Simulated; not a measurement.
Reactions of C₂H₃FO, SMILES `CC(=O)F`.

Program: an electronic-structure code. Geometries: PBE0-D4/def2-TZVP. ΔE: electronic, gas phase. CCSD(T)/CBS adds triple-zeta CCSD(T) − MP2 to the extrapolated MP2 energy (def2 sets, frozen cores). This one scheme is used for every species, atoms too. Functionals use def2-TZVPP. B3LYP here is the variant with VWN-RPA as its local correlation; programs differ in this. No spin–orbit coupling; open shells (•) take unrestricted orbitals. Spin–orbit coupling would lower the free atoms: a little for C, F, O. For Se outer-core shells are correlated without core-valence functions, so the limit isn't a true one: a few kJ/mol of doubt a bond, and 10 to 20 or more in all where bonds break to atoms. Scalar relativity is left out up to krypton. Each species was taken in one conformer, which may not be the lowest.

| reaction | B3LYP-D4 (kcal/mol) | CCSD/CBS(def2) (kcal/mol) | ωB97M-V (kcal/mol) | B2PLYP (kcal/mol) | CCSD(T)/CBS(def2) (kcal/mol) |
| --- | --- | --- | --- | --- | --- |
| `CC(=O)F` + H–F → `O=C(F)F` + CH₄ | 4.8 | 8.1 | 4.8 | 5.0 | 8.3 |
| `CC(=O)F` → 2 C• + F• + 3 H• + O• | 705.4 | 691.7 | 708.7 | 700.9 | 705.0 |
| `CC(=O)F` + `N[SiH2][SeH]` → `C[SiH](N)[SeH]` + `O=CF` | -2.4 | -2.7 | -2.5 | -2.0 | -3.0 |
| `CC(=O)F` + H₂ → `O=CF` + CH₄ | -8.2 | -8.5 | -7.5 | -9.0 | -7.9 |
| `CC(=O)F` + `O[Si](F)(Cl)Cl` → `CC(=O)O[Si](F)(Cl)Cl` + H–F | 0.5 | -0.5 | 1.2 | 1.8 | -1.0 |
| `CC(=O)F` → `O=CF` + `[CH2]` (triplet) | 110.9 | 109.9 | 113.6 | 110.4 | 112.4 |
| `CC(=O)F` + `C=C(F)[SeH]` → `C/C=C(\F)[SeH]` + `O=CF` | 5.8 | 5.8 | 6.3 | 5.8 | 5.6 |
| `CC(=O)F` + H₂O → acetic acid + H–F | -5.0 | -5.7 | -4.9 | -5.1 | -5.8 |
| `CC(=O)F` → `C[C]=O`• + F• | 120.9 | 121.9 | 125.0 | 121.3 | 124.6 |

Largest T1 diagnostic: 0.019, for `C[C]=O`•.

Wall times of runs on species here (2 to 11 atoms): PBE0-D4/def2-TZVPP single point (16 runs), 0.05 to 8.5 s each on 2 to 4 threads, plus one NVIDIA H100 GPU for one of the runs; PBE0-D4/def2-TZVP vibrational analysis (14 runs), 0.15 s to 2.8 min each on 2 to 4 threads, plus one NVIDIA H100 GPU for one of the runs. They ran on various AMD EPYC, Arm Neoverse and Intel Xeon processors (where recorded). Some hosts and some GPUs were shared with other jobs. The program was a development build.
